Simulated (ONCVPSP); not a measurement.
**Building the ONCV potential for tellurium (Te) (PBE, scalar-relativistic).**

| Item | Value |
| --- | --- |
| Element | Te |
| Generator | ONCVPSP 4.0.1 |
| Type | optimised norm-conserving Vanderbilt (ONCV) |
| Functional | PBE |
| Relativity | scalar-relativistic |
| Frozen core | [Kr] 4d10 |
| Valence charge | 6 |
| Reference configuration | 5s1 5p5 |
| Partial waves | 5s: rc 1.45 bohr, ncon 4, nbas 7, qcut 4.4 1/bohr, 1 projector; 5p: rc 1.90 bohr, ncon 4, nbas 9, qcut 4 1/bohr, 1 projector |
| Local potential | polynomial inside 1.10 bohr (lpopt 5, dvloc0 0 Ha) |
| Core correction | Teter function, fcfact 5.25, rcfact 1.65 |

All-electron outer shells of the reference configuration (PBE, scalar-relativistic, ld1.x):

| shell | level (eV) | outermost node (bohr) | outermost maximum (bohr) |
| --- | --- | --- | --- |
| 4p | -115.81 | 0.38 | 0.74 |
| 4d | -43.00 | 0.36 | 0.81 |
| 5s | -15.86 | 0.91 | 1.77 |
| 5p | -6.50 | 1.00 | 2.14 |

(1) Does this generation succeed?

## Answers

(1) No. ONCVPSP 4.0.1 stopped with "optimize: ERROR ps0norm > uunorm, code will stop": the continuity conditions at rc already need more norm inside rc than the all-electron wave has, so norm conservation cannot be met. It happened in the s channel.

Run time: the ONCVPSP run behind this lasted 0.2 s of wall time on one thread (processor not recorded).
